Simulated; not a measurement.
Basis-set extrapolation for CH6AlNO (PBE0-D4/def2-TZVP geometry, frozen core, the Gaussian-basis code of the program). Multiplicity 1, RHF reference.

|  | def2-TZVPP | def2-QZVPP |
| --- | --- | --- |
| HF | -412.691066 | -412.707049 |
| MP2 correlation | -0.715591 | -0.768237 |
| CCSD(T) correlation | -0.774360 | not run |

Energies in hartree. Use E(X) = E(∞) + A·exp(−7.88·√X) for Hartree–Fock and E(X) = E(∞) + B·X^(−2.97) for correlation, with X = 3 and 4, and add CCSD(T) minus MP2 of the smaller set to the MP2 limit.

Q: What is the CCSD(T) energy at the basis-set limit?

A: HF limit: -412.707049 + (-0.015983) × 0.13774 = -412.70925. MP2 limit: -0.768237 + (-0.052646) × 0.74074 = -0.80723. Higher-order term: -0.774360 − (-0.715591) = -0.05877. Total: -413.57525 hartree, 2.99 eV below CCSD(T)/def2-TZVPP.

Wall times of runs on this molecule (10 atoms): PBE0-D4/def2-TZVPP single point, 6 s; PBE0-D4/def2-TZVP vibrational analysis, 4 min. They ran on 2 threads of Arm Neoverse N1. The hosts were shared, and the program was a development build.
